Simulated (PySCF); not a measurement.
Isomers of C6H8F3P. Method: PBE0-D3(BJ)/def2-SVP geometry optimisation, gas phase (PySCF). One conformer each; no zero-point energy, no entropy. No frequencies were run at this level. Point groups hold within 0.08 Å.

**Question.** Rank from lowest to highest electronic energy at this level (kcal/mol).
A. `[CH2:1]=[P@@:2]1([C:3]([F:4])=[C:5]([F:6])[F:7])[CH2:8][C@H:9]1[CH3:10]` with C1–P2–C3–F4 98°
B. `[CH3:1][CH:2]([CH3:3])[C:4]1=[CH:5][P:6]1[C:7]([F:8])([F:9])[F:10]` with C1–C2–C4–C5 0°
C. `CC1=CCP(C(F)(F)F)C1`

**Answer.** C (0.0), B (36.1), A (91.6).

As drawn, the highest has a three-membered ring, which the lowest lacks.

| SMILES | E (Eh) | E rel (kcal/mol) | dipole (D) | point group | A, B, C (MHz) |
| --- | --- | --- | --- | --- | --- |
| CC1=CCP(C(F)(F)F)C1 | -873.15834 | 0.0 | 2.62 | C1 | 1979, 830.3, 772.1 |
| CC(C)C1=CP1C(F)(F)F | -873.10088 | 36.1 | 3.10 | C1 | 2081, 651.7, 650.6 |
| C=[P@@]1(C(F)=C(F)F)C[C@H]1C | -873.01237 | 91.6 | 2.19 | C1 | 1756, 742.1, 680.5 |

**Question.** How do the relative energies change in single points at PBE0/pcSseg-1 (no added dispersion term) on the same geometries?

**Answer.** 
```tsv
SMILES	PBE0-D3(BJ)/def2-SVP (kcal/mol)	PBE0/pcSseg-1 (kcal/mol)	shift
CC1=CCP(C(F)(F)F)C1	0.0	0.0	0.0
CC(C)C1=CP1C(F)(F)F	36.1	34.4	-1.7
C=[P@@]1(C(F)=C(F)F)C[C@H]1C	91.6	90.5	-1.1
```

Each column counts from its own lowest isomer. The order is unchanged; the largest shift is 1.7 kcal/mol.

Wall time of the runs with 18 atoms in the input: PBE0/pcSseg-1 NMR shielding (3 runs), 48 to 74 s each; PBE0-D3(BJ)/def2-SVP geometry optimisation (3 runs), 2.8 to 8.5 min each. They ran on one thread of various Arm Neoverse processors. This isn't a like-for-like benchmark. The hosts were shared, so the times are rough.
